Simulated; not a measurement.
A nudged elastic band was laid between two geometries of H10OSi4 + H3P (19 atoms, charge 0, multiplicity 1).

Theory: RKS PBE0-D4/6-31G*.

```
movable images  : 5
climbing image  : yes
spring          : 5.0 eV/Å²
optimiser       : quadratic models (default)
start path      : through a guess of the saddle point
force threshold : 0.05 eV/Å
iteration limit : 38
end points      : relaxed
```

Initial state:

```xyz
19
Properties=species:S:1:pos:R:3
Si -0.227 0.132 -0.061
O -0.192 0.052 1.625
H -1.059 0.042 2.051
Si 2.021 0.198 -0.744
H 2.347 -0.966 -1.619
H 2.296 1.443 -1.518
H 2.913 0.168 0.449
Si -1.304 2.074 -0.824
H -2.734 2.116 -0.396
H -0.629 3.301 -0.313
H -1.261 2.094 -2.315
Si -1.294 -1.719 -1.036
H -2.678 -1.888 -0.502
H -1.388 -1.492 -2.508
H -0.545 -2.986 -0.798
P 1.989 -3.131 1.853
H 0.851 -3.876 1.440
H 2.360 -2.807 0.518
H 1.249 -1.932 2.035
```

Final state:

```xyz
19
Properties=species:S:1:pos:R:3
Si 0.533 -0.548 -0.351
O -1.403 -0.537 2.254
H -2.305 -0.214 2.136
Si 2.302 -0.106 -1.818
H 3.007 -1.369 -2.188
H 1.803 0.540 -3.067
H 3.296 0.810 -1.185
Si -0.522 1.484 0.137
H -2.010 1.371 0.137
H -0.078 2.041 1.447
H -0.179 2.495 -0.910
Si -0.987 -1.980 -1.396
H -2.074 -2.353 -0.446
H -1.608 -1.326 -2.586
H -0.307 -3.228 -1.850
P 1.418 -1.467 1.535
H 0.483 -2.528 1.655
H 2.388 -2.262 0.860
H -1.042 -0.002 2.974
```

(1) What changes between the two ends?

(2) What energy profile does the band end with?

(3) What is the geometry of the highest image?

Results:

(1) Bonds broken: Si1–O2, P16–H19. Bonds formed: Si1–P16, O2–H19. H10OSi4 + H3P becomes H11PSi4 + H2O.

(2) The forces met the threshold. The highest image is number 3 of 0 to 6, 174.7 kJ/mol above the first end and 162.2 kJ/mol above the last; the last end lies 12.4 kJ/mol above the first. A structure lower than the first end lies on the path between it and the top, so the climb from that side starts below the end, which may itself be a saddle point or a shallow side well. Neighbouring images differ by up to 1.8 eV, so the band resolves the path poorly. A vibrational analysis at the climbing image gives one clearly imaginary mode, 284i cm⁻¹: a first-order saddle point. The orbitals stay closed-shell, which can raise the energy where a bond breaks towards radicals; this wasn't checked here.

```tsv
image	path coordinate (Å)	energy (kJ/mol)	Si1–O2 (Å)	P16–H19 (Å)	Si1–P16 (Å)
0	0.00	0.0	1.69	1.42	4.38
1	2.20	-1.4	1.69	1.42	4.56
2	4.40	1.1	1.69	1.42	4.27
3	6.60	174.7	1.91	1.98	2.96
4	9.02	36.5	3.28	2.37	2.31
5	11.43	14.1	3.44	2.89	2.28
6	13.84	12.4	3.25	3.20	2.28
```

(3) 
```xyz
19
Properties=species:S:1:pos:R:3
Si 0.057 -0.272 -0.072
O -0.252 0.040 1.788
H -1.177 0.213 2.049
Si 2.241 0.007 -0.831
H 2.727 -1.270 -1.422
H 2.320 1.089 -1.860
H 3.110 0.395 0.315
Si -1.062 1.756 -0.591
H -2.445 1.809 -0.014
H -0.341 2.971 -0.108
H -1.193 1.847 -2.074
Si -1.205 -1.933 -1.117
H -2.059 -2.613 -0.099
H -2.111 -1.357 -2.157
H -0.305 -2.935 -1.750
P 1.125 -2.491 1.571
H 0.767 -3.337 0.491
H 2.434 -2.201 1.107
H 0.085 -0.895 2.111
```

Time of the run: 19 min on 4 threads of Intel(R) Xeon(R) Platinum 8259CL CPU @ 2.50GHz (Skylake/Cascade Lake) (shared host), peak memory 0.49 GiB.
